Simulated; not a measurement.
Reactions of AlH6NSi (`N[SiH2][AlH2]`).

Program: an electronic-structure code. Geometries: PBE0-D4/def2-TZVP. ΔE: electronic, gas phase. CCSD(T)/CBS is the MP2 limit (def2-TZVPP, def2-QZVPP) plus CCSD(T) − MP2 in def2-TZVPP, frozen cores. This one scheme is used for every species. Double bonds are as drawn, so ΔE can hold a change between cis and trans. DFT in def2-TZVPP. def2 core potentials past Kr. For Te outer-core shells are correlated without core-valence functions, which leaves a few kJ/mol of doubt a bond. One conformer a species, not always the lowest. Close contacts that the SMILES don't draw, and that count in the energies: Al···Te 2.86 Å in `O=C[Te][SiH2][AlH2]`.

```csv
reaction,CCSD(T)/CBS(def2) (kcal/mol)
`N[SiH2][AlH2]` + silanol → `[AlH2][SiH2]O[SiH3]` + NH₃,-14.4
`N[SiH2][AlH2]` + `OBF` → `N[SiH2]OBF` + `[AlH3]`,-27.3
`N[SiH2][AlH2]` + `SS` → `N[SiH2]SS` + `[AlH3]`,?
`N[SiH2][AlH2]` + `NCS` → `[AlH2][NH]CS` + `N[SiH3]`,-27.5
`N[SiH2][AlH2]` + `O=C[TeH]` → `O=C[Te][SiH2][AlH2]` + NH₃,-14.7
`N[SiH2][AlH2]` + `N[SiH](O)S` → `N[SiH2]S[SiH](N)O` + `[AlH3]`,-22.8
`N[SiH2][AlH2]` + `BC[SiH3]` → `[AlH2][SiH2]BC[SiH3]` + NH₃,7.6
`N[SiH2][AlH2]` + `C/C=N\C[TeH]` → `N[SiH2][AlH][TeH]` + `C/C=N/C`,?
```

Task: Fill in the missing values. (Best estimate.)

Result: the program gave: `N[SiH2][AlH2]` + `SS` → `N[SiH2]SS` + `[AlH3]`: -19.0 kcal/mol; `N[SiH2][AlH2]` + `C/C=N\C[TeH]` → `N[SiH2][AlH][TeH]` + `C/C=N/C`: -40.8 kcal/mol.

Largest T1 diagnostic: 0.016, for `O=C[TeH]`.

Wall-clock times of runs on species here (4 to 15 atoms): PBE0-D4/def2-TZVPP single point (21 runs), 0.35 to 21 s each on 2 to 4 threads, plus one NVIDIA H100 GPU for one of the runs; PBE0-D4/def2-TZVP vibrational analysis (15 runs), 6 s to 3.6 min each on 2 to 4 threads. They ran on various AMD EPYC and Arm Neoverse processors (where recorded). Some hosts and some GPUs were shared, so the times are rough. The program was a development build.
